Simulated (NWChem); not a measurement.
```
             SMILES  formula  geometry optimised at
-  ----------------  -------  ---------------------
A       [CH3][SbH2]    CH5Sb          PBE0/def2-SVP
B  F[C](F)(F)[InH2]  CH2F3In          PBE0/def2-SVP
C     [Sr]([SH])[F]    SrHSF          PBE0/def2-SVP
D         Br[SiH2]O  SiH3OBr          PBE0/def2-SVP
```

Question: Rank by dipole moment, lowest first, as NWChem gives it at PBE/def2-SVP; def2 core potentials past Kr. Flexible species stand in one conformer each, which need not be the lowest.

Answer: A (0.70 D), D (1.52 D), B (1.88 D), C (6.21 D)
